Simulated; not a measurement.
Species: Np+. Configuration: [Rn] 5f4 6d1 7s1 (the NIST ground configuration).

Calculated with a radial shooting solver on a logarithmic mesh with Libxc functionals: Dirac Kohn-Sham, PBE, spin-unpolarised, spherical densities, point nucleus; open shells are shared between the two j in proportion to 2j + 1.

Energy parts (eV):
part                       energy
total                  -785842.11
kinetic                 970458.47
electron-nucleus      -2034919.09
Hartree                 291903.87
exchange-correlation    -13285.37

Orbitals (lengths in bohr, moments of r in powers of bohr; <r^-3> diverges for s and p1/2; r(max) is where P^2 peaks):
orbital     occ.  eigenvalue (eV)      <r^2>    r(max)  <r^-3>      <r>
1s1/2          2        -118945.2  0.0002534  0.007950       -  0.01342
2s1/2          2        -22310.03   0.003728   0.04771       -  0.05555
2p1/2          2        -21513.53   0.002565   0.03396       -  0.04493
2p3/2          4        -17471.37   0.003729   0.04303   36750  0.05531
3s1/2          2        -5656.764    0.02413    0.1348       -   0.1447
3p1/2          2        -5296.177    0.02167    0.1247       -   0.1359
3p3/2          4        -4362.072    0.02778    0.1427    9158   0.1546
3d3/2          4        -3796.369    0.02082    0.1097    1631   0.1332
3d5/2          6        -3608.132    0.02244    0.1144    1247   0.1387
4s1/2          2        -1456.127     0.1117    0.2998       -   0.3143
4p1/2          2        -1293.407     0.1113    0.2957       -   0.3126
4p3/2          4        -1048.545     0.1386    0.3305    2430   0.3493
4d3/2          4        -791.0122     0.1377    0.3181   406.9   0.3456
4d5/2          6        -746.1630     0.1463    0.3281   302.7   0.3566
4f5/2          6        -407.5847     0.1392    0.2784   75.19   0.3448
4f7/2          8        -395.7874     0.1434    0.2827   70.27   0.3502
5s1/2          2        -330.5501     0.4772    0.6215       -   0.6533
5p1/2          2        -266.9689     0.5178    0.6391       -   0.6790
5p3/2          4        -208.2640     0.6450    0.7110   580.3   0.7581
5d3/2          4        -115.4787     0.8139    0.7664   80.68   0.8465
5d5/2          6        -106.7467     0.8685    0.7898   59.16   0.8744
6s1/2          2         -55.8468      2.314     1.320       -    1.439
6p1/2          2         -37.3914      2.909     1.439       -    1.609
6p3/2          4         -27.7932      3.845     1.635   90.41    1.848
5f5/2    1.71429         -10.8214      2.363     1.010   6.558    1.380
5f7/2    2.28571          -9.8519      2.533     1.030   5.931    1.424
7s1/2          1          -9.4475      15.38     3.275       -    3.706
6d3/2        0.4          -8.2711      9.375     2.242   5.916    2.835
6d5/2        0.6          -7.6534      10.39     2.353   4.099    2.984

The highest occupied level is 6d5/2 at -7.653 eV. The density falls to 0.001 e/bohr^3 at r = 4.75 bohr.

Cost: the calculation behind this needed 0.24 s of wall time on one thread (processor not recorded).
